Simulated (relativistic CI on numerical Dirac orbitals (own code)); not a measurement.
Computed by Dirac-Coulomb-Breit CI, orbitals from a KLI potential per configuration, a model potential for QED, unscaled Slater integrals (own radial code, finite nucleus).

Configuration list (outside the closed core [Ar] 3d10): 4s2.4p6.4d10.4f13, 4s2.4p6.4d9.4f14, 4s2.4p6.4d10.4f12.5s, 4s2.4p6.4d10.4f11.5s2, 4s2.4p5.4d10.4f14, 4s2.4p6.4d10.4f12.5p, 4s2.4p6.4d10.4f11.5s.5p, 4s2.4p6.4d9.4f13.5s, 4s2.4p6.4d9.4f12.5s2, 4s2.4p6.4d10.4f12.5d, 4s2.4p6.4d10.4f11.5s.5d, 4s2.4p6.4d8.4f14.5s, 4s2.4p6.4d10.4f11.5p2, 4s.4p6.4d10.4f14, 4s2.4p6.4d9.4f13.5p, 4s2.4p6.4d9.4f12.5s.5p, 4s2.4p6.4d10.4f12.5f, 4s2.4p6.4d10.4f11.5p.5d, 4s2.4p6.4d8.4f14.5p, 4s2.4p6.4d8.4f13.5s2, 4s2.4p6.4d10.4f12.6s, 4s2.4p6.4d10.4f12.5g, 4s2.4p6.4d9.4f12.5p2, 4s2.4p5.4d10.4f12.5s2, 4s2.4p6.4d10.4f11.5d2, 4s2.4p6.4d9.4f13.5d, 4s2.4p6.4d8.4f14.5d, 4s2.4p6.4d10.4f12.6p, 4s2.4p5.4d9.4f14.5s, 4s2.4p5.4d10.4f13.5s, 4s2.4p6.4d10.4f12.6d, 4s2.4p6.4d9.4f13.6s, 4s2.4p6.4d10.4f12.7s, 4p6.4d10.4f14.5s. Levels of other configurations are missing.

At this charge energies of transitions that change n are usually good to better than 1 %, and those within a shell (Δn = 0) to a few per cent.

Outline of the computed level scheme of Fl LVI. Lowest level of each configuration: 4s2.4p6.4d10.4f13 2F°_7/2 at 0.000 eV; 4s2.4p6.4d10.4f12.5s 4H_13/2 at 444.399 eV; 4s2.4p6.4d9.4f14 2D_5/2 at 544.590 eV; 4s2.4p6.4d10.4f12.5p 4G°_11/2 at 562.867 eV.

Some strong electric-dipole decays among the lowest 45 levels: 4s2.4p6.4d9.4f14 2D_5/2 → 4s2.4p6.4d10.4f13 2F°_7/2 (4.4e+12 s⁻¹); 4s2.4p6.4d9.4f14 2D_5/2 → 4s2.4p6.4d10.4f13 2F°_5/2 (1.7e+11 s⁻¹); 4s2.4p6.4d10.4f12.5p 2F°_7/2 → 4s2.4p6.4d10.4f12.5s 4F_9/2 (6.6e+10 s⁻¹); 4s2.4p6.4d10.4f12.5p 2H°_11/2 → 4s2.4p6.4d10.4f12.5s 2I_13/2 (6.6e+10 s⁻¹); 4s2.4p6.4d10.4f12.5p 4G°_11/2 → 4s2.4p6.4d10.4f12.5s 4H_13/2 (6.4e+10 s⁻¹); 4s2.4p6.4d10.4f12.5p 2K°_13/2 → 4s2.4p6.4d10.4f12.5s 2I_11/2 (5.6e+10 s⁻¹); 4s2.4p6.4d10.4f12.5p 2I°_13/2 → 4s2.4p6.4d10.4f12.5s 2H_11/2 (5.5e+10 s⁻¹); 4s2.4p6.4d10.4f12.5p 2G°_9/2 → 4s2.4p6.4d10.4f12.5s 2F_7/2 (5.3e+10 s⁻¹).

LS names give the leading component of a level, which can be under half, so a name can repeat, a term be missing and a line seem to break the LS rules.

Run time: the calculation behind this took 14 s (wall time) on one thread (processor not recorded).
